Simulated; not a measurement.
The gradient vanishes at this geometry of [Ga(OH)2]+ (point group C2).

```xyz
5

Ga     0.0000    -0.1028    -0.0001
O      1.7046    -0.2864     0.1355
H      2.1694     0.3385     0.7317
O     -1.7043    -0.2882    -0.1369
H     -2.1698     0.3389    -0.7301
```
Charge +1, spin multiplicity 1.

### Question
Is this stationary point a minimum or a saddle point for PBE-D3(BJ)/def2-TZVP, restricted? Give the evidence from the Hessian.

### Answer
Minimum. Modes (cm⁻¹): 132, 186, 216, 675, 804, 884, 904, 3632, 3639. The finite-difference Hessian keeps the D3 coordination weights fixed.
